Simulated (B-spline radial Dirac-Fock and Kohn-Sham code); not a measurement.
**X-ray emission lines of Mt³²⁺**

System: the Mt³²⁺ ion in the configuration 1s2 2s2 2p6 3s2 3p6 3d10 4s2 4p6 4d10 4f14 5s2 5p6 5d9 (predicted ground configuration).

The run's input, task.json:

```json
{"items": [{
  "Z": 109,
  "q": 32,
  "cfg": [[1, 0, 2], [2, 0, 2], [2, 1, 6], [3, 0, 2], [3, 1, 6], [3, 2, 10], [4, 0, 2], [4, 1, 6], [4, 2, 10], [4, 3, 14], [5, 0, 2], [5, 1, 6], [5, 2, 9]],
  "A": 277,
  "rrms": 6.0196,
  "do": ["binding"]
}]}
```

Command: `python xray_run.py task.json out`

These are calculated numbers from a radial finite-basis atomic code; the model is multi-electron Dirac-Fock with separately optimised hole states, Breit and Lamb-shift corrections added in first order. A line energy is the difference of two single-hole energies; the list is a selection of electric-dipole transitions between resolved j subshells. Electron correlation is not included.

| line | energy (eV) | wavelength (Å) |
| --- | --- | --- |
| K-O3 | 177009.6 | 0.070044 |
| K-O2 | 176812.6 | 0.070122 |
| Kβ2' (K-N3) | 175482.0 | 0.070654 |
| Kβ2'' (K-N2) | 174843.9 | 0.070911 |
| Kβ1 (K-M3) | 170438.7 | 0.072744 |
| Kβ3 (K-M2) | 168216.2 | 0.073705 |
| Kα1 (K-L3) | 151770.8 | 0.081692 |
| Kα2 (K-L2) | 142597.2 | 0.086947 |
| Lγ4 (L1-O3) | 35479.6 | 0.34945 |
| L1-O2 | 35282.6 | 0.35140 |
| L2-O1 | 34105.5 | 0.36353 |
| Lγ3 (L1-N3) | 33952.0 | 0.36517 |
